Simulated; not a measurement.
A set of 12 reactions (redistribution), with CCSD(T)/CBS values in kJ/mol:

```
                                                                                                   reaction     ΔE
                    `[F][AlH][SiH2]Cl` + `[SiH3]C[SiH](Cl)Cl` → `[SiH3][CH2][AlH][SiH2]Cl` + `F[SiH](Cl)Cl`   51.7
                                  `[OH][Ga]([F])[SH]` + `CN(C)[SiH3]` → `C[N](C)[Ga]([OH])[SH]` + `F[SiH3]`  -42.1
                                            `[GeH3][Te][GeH3]` + `C[SiH3]` → `[SiH3][GeH3]` + `C[Te][GeH3]`   86.5
                          `B[SiH2]N[SiH2]F` + `[SiH3][AlH][GeH3]` → `F[SiH2][AlH][GeH3]` + `B[SiH2]N[SiH3]`   37.0
                          `[SiH3]B(Cl)[SeH]` + `[OH][Y]([OH])[F]` → `FB([SiH3])[SeH]` + `[OH][Y]([OH])[Cl]`  -42.2
                                                `[CH3][AlH][O]BN` + `BC(F)F` → `NBC(F)F` + `B[O][AlH][CH3]`  -45.3
                            `N[SiH]([SiH3])O[SiH3]` + `C=N[SiH2]N` → `C=N[SiH](N)[SiH3]` + `N[SiH2]O[SiH3]`   -2.6
`[NH2][Ga]([OH])[OH]` + `[NH]=[Ta]([NH2])([OH])[Cl]` → `[OH][Ga]([OH])[Cl]` + `[NH]=[Ta]([NH2])([NH2])[OH]`   14.1
                              `C[CH2][AlH][TeH]` + `[SiH3][SiH2]I` → `C[CH2][AlH][I]` + `[SiH3][SiH2][TeH]`  -10.1
                    `[Cl][Sc]([Cl])[Cl]` + `O[SiH](O)C[SiH2]F` → `[F][Sc]([Cl])[Cl]` + `O[SiH](O)C[SiH2]Cl`   27.2
                                  `C[O][GeH2][CH3]` + `CS[Si](F)(F)F` → `C[S][GeH2][CH3]` + `CO[Si](F)(F)F`  -76.9
                                                `N[Si](N)(N)N` + `FCN[SiH3]` → `N[Si](N)(N)F` + `NCN[SiH3]`  -91.2
```

Calculated with an electronic-structure code (gas phase, PBE0-D4/def2-TZVP geometries, no zero-point term in ΔE). CCSD(T)/CBS adds triple-zeta CCSD(T) − MP2 to the extrapolated MP2 energy (def2 sets, frozen cores). This one scheme is used for every species. DFT in def2-TZVPP. B3LYP here is the variant with VWN-RPA as its local correlation; programs differ in this. def2 core potentials past Kr. For Ga, Ge, I, Sc, Se, Ta, Te, Y outer-core shells are correlated without core-valence functions, which leaves a few kJ/mol of doubt a bond. Scalar relativity is left out up to krypton. Each species was taken in one conformer, which may not be the lowest. Close contacts that the SMILES don't draw, and that count in the energies: Cl···Al 2.50 Å in `[SiH3][CH2][AlH][SiH2]Cl`.

(1) Give the mean, mean absolute and largest difference (level minus CCSD(T)/CBS, kJ/mol) for: PBE-D4, r2SCAN-D4, PBE0-D4, ωB97M-V, B2PLYP, r2SCAN, B3LYP, HF/def2-TZVPP, MP2/def2-TZVPP, CCSD/def2-TZVPP, CCSD(T)/def2-TZVPP, MP2/def2-QZVPP, SCS-MP2/def2-QZVPP, CCSD/CBS(def2). (Best estimate.)

The largest T1 diagnostic in the set is 0.018, for `[NH]=[Ta]([NH2])([NH2])[OH]` (customary mark 0.02).

CCSD(T)/CBS is a level of theory with its own doubt, and the functionals carry their triple-zeta basis error, so these figures describe this set and don't rank the functionals.

## Answers

(1) The program gave:
```csv
level,mean,mean absolute,largest
PBE-D4,0.7,7.7,-17.5
r2SCAN-D4,0.5,4.4,11.9
PBE0-D4,0.3,4.1,13.4
ωB97M-V,0.1,5.1,12.4
B2PLYP,0.4,2.9,9.8
r2SCAN,0.5,4.3,12.8
B3LYP,-0.2,4.4,13.6
HF/def2-TZVPP,-1.2,13.3,-35.7
MP2/def2-TZVPP,0.9,2.1,8.4
CCSD/def2-TZVPP,-0.9,2.8,-10.9
CCSD(T)/def2-TZVPP,-0.6,2.1,-6.7
MP2/def2-QZVPP,1.3,2.4,8.8
SCS-MP2/def2-QZVPP,0.8,2.3,6.0
CCSD/CBS(def2),-0.4,2.1,4.2
```

Wall-clock times of runs on species here (4 to 14 atoms): PBE-D4/def2-TZVPP single point (48 runs), 0.65 to 14 s each on 2 to 4 threads, plus one NVIDIA H100 GPU for 4 of the runs; r2SCAN-D4/def2-TZVPP single point (48 runs), 1.4 to 17 s each on 2 to 4 threads, plus one NVIDIA H100 GPU for 4 of the runs; wB97M-V/def2-TZVPP single point (48 runs), 2.7 to 41 s each on 2 to 4 threads, plus one NVIDIA H100 GPU for 4 of the runs; CCSD(T)/def2-QZVPP single point (2 runs), 12 to 13 s each on 2 threads, plus one NVIDIA H100 GPU for one of the runs; PBE0-D4/def2-TZVP relaxation (48 runs), 2.8 s to 3.1 min each on 2 to 4 threads, plus one NVIDIA H100 GPU for 4 of the runs; PBE0-D4/def2-TZVP vibrational analysis (34 runs), 7.5 s to 7.1 min each on 2 to 4 threads. They ran on various AMD EPYC, Arm Neoverse and Intel Xeon processors (where recorded). Some hosts and some GPUs were shared, and the program was a development build.
